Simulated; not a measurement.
Compare A (`[OH][Al]1[CH2][CH]1[SiH3]`) with its isomer B (`O[SiH]1C[CH2][AlH]1`).

Isolated molecules relaxed with PBE0-D4/def2-TZVP; ΔE leaves out vibrations. CCSD(T)/CBS adds triple-zeta CCSD(T) − MP2 to the extrapolated MP2 energy (def2 sets, frozen cores). Functionals use def2-TZVPP. B3LYP here is the variant with VWN-RPA as its local correlation; programs differ in this. Each species was taken in one conformer, which may not be the lowest. Close contacts that the SMILES don't draw, and that count in the energies: H···Al 1.90 Å in `[OH][Al]1[CH2][CH]1[SiH3]`.

A:

```xyz
12

O    -0.578    1.239    2.385
Al   -0.246    0.756    0.801
C     0.267    1.221   -0.975
C     0.915   -0.126   -0.500
Si   -0.275   -1.482   -0.451
H    -0.331    0.753    3.169
H    -0.326    1.211   -1.889
H     1.001    2.026   -1.016
H     1.971   -0.311   -0.662
H    -1.392   -0.697    0.368
H    -1.105   -1.936   -1.607
H     0.100   -2.655    0.377
```

B:

```xyz
12

O     0.3061   -2.2543    0.6960
Si    0.5197   -1.0872   -0.4699
C    -0.8650    0.2272   -0.5201
C    -0.4254    1.3113    0.5026
Al    1.5201    0.9418    0.4375
H    -0.2560   -2.9966    0.4675
H     0.6954   -1.7672   -1.7933
H    -1.8835   -0.1437   -0.3603
H    -0.8391    0.6410   -1.5375
H    -0.8289    2.3062    0.2999
H    -0.7731    1.0346    1.5074
H     2.8296    1.7869    0.7702
```

Problem. Which isomer does CCSD(T)/CBS put lower? Give the gap. (An estimate is asked.)

Solution. The calculation gave: B, by 5.7 kcal/mol.

Problem. Give E(B) − E(A) in kcal/mol with MP2/def2-TZVPP, B3LYP, HF/def2-TZVPP, CCSD(T)/def2-TZVPP, B2PLYP, r2SCAN-D4, PBE-D4. (An estimate is asked.)

Solution. Computed: MP2/def2-TZVPP -3.6, B3LYP -7.2, HF/def2-TZVPP -11.5, CCSD(T)/def2-TZVPP -5.8, B2PLYP -6.0, r2SCAN-D4 -3.5, PBE-D4 -6.3. None reverses the order clearly.

Largest T1 diagnostic: 0.013.

In def2-TZVPP, CCSD(T) changes the Hartree–Fock value by +5.7 kcal/mol (the triples alone add +1.0 kcal/mol) and MP2 changes it by +8.0 kcal/mol. From PBE to PBE0 (25 % exact exchange), in def2-TZVPP and without D4, E(B) − E(A) moves by −1.0 kcal/mol.

Wall-clock times of runs on species here (12 atoms): PBE-D4/def2-TZVPP single point (2 runs), 1.8 to 3.3 s each; PBE0-D4/def2-TZVPP single point (2 runs), 2.5 to 5.5 s each; r2SCAN-D4/def2-TZVPP single point (2 runs), 2.8 to 6.5 s each; PBE0-D4/def2-TZVP relaxation (2 runs), 26 to 46 s each; CCSD(T)/def2-TZVPP single point (2 runs), 73 s to 3.1 min each; PBE0-D4/def2-TZVP vibrational analysis, 3.5 min. They ran on 4 threads of Arm Neoverse V1 or Intel Xeon Platinum 8581C (where recorded). Some hosts were shared, and the program was a development build.
